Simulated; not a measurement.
Values are calculated unless marked as measured or tabulated.
Species: neutral actinium. Configuration: [Rn] 5f1 7s1 7p1 (not the ground configuration).

Level of theory: scalar-relativistic Kohn-Sham, PBEsol, spin-polarised, spherical densities, point nucleus; open shells are filled with parallel spins first (spin-orbit coupling, left out, can overturn this in heavy ions) (a radial shooting solver on a logarithmic mesh with Libxc functionals).

Energy parts (hartree):
part                       energy
total                 -25697.2716
kinetic                29856.7481
electron-nucleus      -64754.4499
Hartree                 9638.9394
exchange-correlation    -438.5091

Orbitals (lengths in bohr, moments of r in powers of bohr; r(90%) holds 90 % of the orbital's charge):
orbital,occ.,eigenvalue (hartree),r(90%)
1s up,1,-3935.430,0.0264
1s down,1,-3935.429,0.0264
2s up,1,-726.4795,0.0939
2s down,1,-726.4793,0.0939
2p up,3,-609.8247,0.0909
2p down,3,-609.8245,0.0909
3s up,1,-181.1129,0.228
3s down,1,-181.1114,0.228
3p up,3,-148.4622,0.238
3p down,3,-148.4606,0.238
3d up,5,-118.7520,0.223
3d down,5,-118.7508,0.223
4s up,1,-44.94863,0.483
4s down,1,-44.94740,0.483
4p up,3,-34.27431,0.524
4p down,3,-34.27319,0.524
4d up,5,-23.06504,0.559
4d down,5,-23.06384,0.559
4f up,7,-11.00189,0.590
4f down,7,-11.00021,0.590
5s up,1,-9.60649,1.01
5s down,1,-9.60111,1.01
5p up,3,-6.38649,1.15
5p down,3,-6.37896,1.15
5d up,5,-2.90365,1.41
5d down,5,-2.89271,1.41
5f up,1,-0.00484,5.90
6s up,1,-1.48812,2.29
6s down,1,-1.47080,2.29
6p up,3,-0.74960,2.90
6p down,3,-0.73046,2.88
7s up,1,-0.18147,6.25
7p up,1,-0.07568,8.59

The highest occupied level is 5f up at -0.132 eV. The density falls to 0.001 e/bohr^3 at r = 5.67 bohr. Spin moment in Bohr magnetons: 3. Summed over all electrons, <r^2> = 129.6 bohr^2, which gives a Langevin (diamagnetic) susceptibility term of -103 x 10^-6 cm^3/mol.

Time and hardware: the calculation behind this took 0.59 s (wall time) on one thread (processor not recorded).
